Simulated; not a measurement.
Fm76+, configuration [Ar] 3d6. Method: non-relativistic Kohn-Sham, LDA (Slater exchange, Perdew-Wang correlation), spin-unpolarised, spherical densities, point nucleus; relativity is left out, which matters for an element this heavy; computed with a radial shooting solver on a logarithmic mesh with Libxc functionals.

Unscreened Slater integrals over Kohn-Sham orbitals (hartree). Empty in this configuration: 4s.

integral     value
F0(3d,3d)   7.4796
F2(3d,3d)   3.8948
F4(3d,3d)   2.5264
F0(3d,3p)   6.7817
F2(3d,3p)   3.2263
G1(3d,3p)   3.2635
G3(3d,3p)   2.2320
F0(3d,3s)   6.5235
G2(3d,3s)   2.2769
F0(3d,2p)   9.3839
F2(3d,2p)   3.0345
G1(3d,2p)   2.9295
G3(3d,2p)   1.6989
F0(3d,4s)   4.0748
G2(3d,4s)  0.36939
F0(3p,3p)   6.3789
F2(3p,3p)   3.2126
F0(3p,3s)   6.1668
G1(3p,3s)   3.9039
F0(3p,2p)   8.4030
F2(3p,2p)   2.1867
G0(3p,2p)  0.84714
G2(3p,2p)  0.94852
F0(3p,4s)   3.9659
G1(3p,4s)  0.42264
F0(3s,3s)   5.9970
F0(3s,2p)   7.8616
G1(3s,2p)  0.81411
F0(3s,4s)   3.9146
G0(3s,4s)  0.31838
F0(2p,2p)   17.216
F2(2p,2p)   8.2738
F0(2p,4s)   4.5410
G1(2p,4s)  0.26232
F0(4s,4s)   3.2242

Derived for the open shells (J is the average intra-shell exchange parameter used in DFT+U). 3d: Racah B = F2/49 - 5 F4/441 = 0.05084 hartree, C = 35 F4/441 = 0.2005 hartree, C/B = 3.94, F4/F2 = 0.649, J = (F2 + F4)/14 = 0.4587 hartree.

Run time: the run behind this needed 0.06 s of wall time on one thread (processor not recorded).
